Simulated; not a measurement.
Species: Ne III. Configuration: [He] 2s1 2p4 3d1 (not the ground configuration). Calculated with a radial shooting solver on a logarithmic mesh with Libxc functionals: Dirac Kohn-Sham, LDA (Slater exchange, VWN5 correlation), spin-unpolarised, spherical densities, finite nucleus; open shells fill j = l - 1/2 first; Fermi nuclear charge, rms radius 3.0055 fm.

Normalised radial functions P(r) = r R(r) (large component), r in bohr:

r	2s1/2	3d3/2	3d5/2
0.01692	0.2302	0.0000	0.0000
0.02169	0.2806	0.0000	0.0000
0.02757	0.3351	0.0000	0.0000
0.03533	0.3950	0.0001	0.0001
0.04491	0.4521	0.0002	0.0002
0.05755	0.5024	0.0003	0.0003
0.07316	0.5316	0.0007	0.0007
0.09375	0.5258	0.0013	0.0013
0.1192	0.4675	0.0025	0.0025
0.1527	0.3347	0.0048	0.0048
0.1942	0.1250	0.0089	0.0088
0.2488	-0.1708	0.0162	0.0162
0.3163	-0.5046	0.0284	0.0283
0.4053	-0.8391	0.0489	0.0488
0.5152	-1.0765	0.0799	0.0799
0.6603	-1.1603	0.1275	0.1274
0.8394	-1.0582	0.1916	0.1915
1.067	-0.8135	0.2740	0.2739
1.367	-0.5053	0.3734	0.3733
1.738	-0.2522	0.4701	0.4700
2.228	-0.0918	0.5467	0.5467
2.832	-0.0243	0.5671	0.5671
3.629	-0.0039	0.5036	0.5036
4.613	-0.0004	0.3657	0.3658
5.911	0.0000	0.1990	0.1991
7.515	0.0000	0.0784	0.0784
9.63	0.0000	0.0193	0.0193

2s1/2: eigenvalue -92.470 eV, 1 radial node at r = 0.217 bohr, <r> = 0.804 bohr, 90 % of the charge inside 1.26 bohr. 3d3/2: eigenvalue -11.328 eV, 0 radial nodes, <r> = 3.19 bohr, 90 % of the charge inside 4.93 bohr. 3d5/2 (empty): eigenvalue -11.328 eV, 0 radial nodes, <r> = 3.19 bohr, 90 % of the charge inside 4.93 bohr.

Run time: the calculation behind this needed 0.04 s on one thread (processor not recorded).
